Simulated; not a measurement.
Dispersion coefficients C6 (hartree bohr^6) between ground-configuration atoms and ions, from the Casimir-Polder integral (3/pi) of alpha_A(iw) alpha_B(iw). Calculated with a radial shooting solver on a logarithmic mesh with Libxc functionals: scalar-relativistic Kohn-Sham, LB94 model potential, spin-polarised, spherical densities, finite nucleus; open shells are filled with parallel spins first (spin-orbit coupling, left out, can overturn this in heavy ions); Fermi nuclear charge, rms radius of each element as measured or else 0.836 A^(1/3) + 0.57 fm. Response by self-consistent Sternheimer equations with the Hartree and adiabatic LDA kernel, the relativistic mass of each level held fixed and spin-orbit coupling left out. For heavy and open-shell atoms this level of theory can miss by tens of per cent.

\begin{tabular}{lrrrrrrr}
C6 & S & Os3+ & Si+ & Mn+ & Os+ & Hs & Fm \\ \hline
S & 136.4 &  &  &  &  &  &  \\
Os3+ & 66.68 & 39.28 &  &  &  &  &  \\
Si+ & 111.9 & 52.59 & 92.94 &  &  &  &  \\
Mn+ & 118.4 & 56.36 & 98.73 & 106.8 &  &  &  \\
Os+ & 160.0 & 81.76 & 130.6 & 139.6 & 190.2 &  &  \\
Hs & 252.0 & 126.2 & 206.7 & 220.8 & 298.4 & 469.1 &  \\
Fm & 347.5 & 158.8 & 293.4 & 320.9 & 408.8 & 649.5 & 982.0 \\
\end{tabular}

Static polarisabilities (bohr^3): S ([Ne] 3s2 3p4) 19.94, Os3+ ([Xe] 4f14 5d5) 7.014, Si+ ([Ne] 3s2 3p1) 18.15, Mn+ ([Ar] 3d5 4s1) 22.47, Os+ ([Xe] 4f14 5d6 6s1) 23.67, Hs ([Rn] 5f14 6d6 7s2) 38.68, Fm ([Rn] 5f12 7s2) 79.57. The combination rule 2 Ca Cb / ((alpha_b/alpha_a) Ca + (alpha_a/alpha_b) Cb) gives 112.1 for Si+-S, against 111.9 from the integral.

Time and hardware: 7 timed runs behind this took 0.4 to 2.3 s of wall time each (median 1.5 s), on one thread (processor not recorded).
